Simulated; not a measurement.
**Energy profile**

The step: CH₆Si ([CH3][SiH3]) + NH₃ + HF → CH₅FSi ([CH3][SiH2][F]) + NH₃ + H₂; bonds formed: Si1–F7, H2–H8, H6–N9; bonds broken: Si1–H2, H6–F7, H8–N9 (atoms numbered as in the saddle structure below).

```csv
atom,x (Å),y (Å),z (Å)
Si1,-1.0414,0.2814,-0.6506
H2,-0.4645,-1.1721,-0.0846
H3,-1.5625,-0.6503,-1.7414
H4,-2.3138,1.0637,-0.5066
C5,0.3519,1.1429,-1.5713
H6,0.4710,-0.1511,2.0034
F7,-0.6229,0.8150,0.9703
H8,0.1903,-1.2596,0.8111
N9,0.7939,-1.1129,1.8324
H10,1.1313,0.4286,-1.8526
H11,-0.0378,1.5714,-2.4984
H12,0.8071,1.9428,-0.9844
H13,1.7986,-1.1534,1.7070
H14,0.4989,-1.7469,2.5660
```

Electronic energies by CCSD(T) at an estimated basis limit (MP2 extrapolated from triple and quadruple zeta, plus CCSD(T) − MP2 in triple zeta), on PBE0-D4/def2-TZVP structures; CH$_{10}$FNSi, closed shell; no counterpoise correction. Program: an electronic-structure code. Basis: def2-TZVPP and def2-QZVPP. Cores are frozen in the correlated methods. Extrapolation: Hartree–Fock as exp(−7.88 √X), correlation as X^−2.97.

(1) Give the profile in kcal/mol, counted from the separated reactants. (Judge from chemistry; the value comes from the calculation.)

No T1 diagnostic of these runs exceeds 0.011.

Results:

(1) Computed:
```json
{"point": "separated: CH$_{6}$Si (linked as [CH3][SiH3]; Si1, H2, H3, H4, C5, H10, H11, H12; singlet) + HF (H6, F7; singlet) + NH$_{3}$ (H8, N9, H13, H14; singlet)", "kcal/mol": "0.00"}
{"point": "start structure", "kcal/mol": "-15.24"}
{"point": "saddle", "kcal/mol": "15.04"}
{"point": "end structure", "kcal/mol": "-32.00"}
{"point": "separated: CH$_{5}$FSi (linked as [CH3][SiH2][F]; Si1, H3, H4, C5, F7, H10, H11, H12; singlet) + H$_{2}$ (H2, H8; singlet) + NH$_{3}$ (H6, N9, H13, H14; singlet)", "kcal/mol": "-27.81"}
```

For scale, one of the runs: CCSD(T)/def2-TZVPP, 275 basis functions, launched by `dft run in.yaml --threads 8 --pin off --events-out ev --progress --plain --max-ram 19148MiB`. The run took 110 s on 8 CPU threads of an Arm Neoverse V2 (shared host), with 7.7 GiB of host memory at its peak.
